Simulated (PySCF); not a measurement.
## Computed properties of Al(F)(Me)2(OH2) (C2H8AlFO), SMILES O.[CH3][Al]([F])[CH3] (of its parts, which are bonded in the computed structure), neutral, multiplicity 1

Al(F)(Me)2(OH2) (C2H8AlFO), SMILES O.[CH3][Al]([CH3])[F] (of its parts, which are bonded in the computed structure), neutral, multiplicity 1. Geometry optimised at B3LYP-D3(BJ)/def2-SVP. The structure was generated by enumeration; whether it is a known compound was not checked. One conformer was computed; it need not be the lowest. All values are computed for the isolated molecule unless a solvent is named; none is compared with measurement here.

**Structure.** All 33 harmonic modes at B3LYP-D3(BJ)/def2-SVP (PySCF) are real, so it is a minimum.

**Vibrations.** The strongest infrared lines (harmonic, unscaled, degenerate partners summed) lie at 509 cm⁻¹ (211 km/mol, H 84 %, O 11 %), 729 cm⁻¹ (188 km/mol, Al 42 %, H 34 %, C 22 %), 834 cm⁻¹ (178 km/mol, Al 45 %, F 25 %, H 23 %). The softest mode is at 82 cm⁻¹ and the zero-point energy is 61.8 kcal/mol.

**Electronic structure.** PBE0/def2-TZVP (PySCF) places the frontier levels at -7.30 and -0.26 eV, a gap of 7.04 eV, and gives a dipole moment of 3.68 D and a mean polarisability of 55.6 bohr³. PBE/def2-TZVP (PySCF) at the same geometry gives -5.99 and -1.15 eV, so its gap is 2.20 eV narrower. An orbital gap is neither the optical nor the fundamental gap.

**Excitations.** TDA-B3LYP/def2-SVPD (PySCF) has S1 at 5.38 eV (230 nm, f = 0.026, weak); the most intense of the 10 singlets computed lies at 6.64 eV (f = 0.09). T1 (TDA) is at 5.26 eV, 0.12 eV under S1. TDA-PBE/def2-SVPD (PySCF) puts S1 at 4.70 eV. No vertical singlet excitation falls in the visible range (under 3.1 eV).

**NMR.** GIAO shifts at KT2/pcSseg-1 (PySCF) (non-relativistic, atoms alike by connectivity averaged): ¹³C at -11.1 ppm against TMS; ¹H from -0.4 to 3.1 ppm against TMS; ¹⁹F at -200.6 ppm against CFCl3.
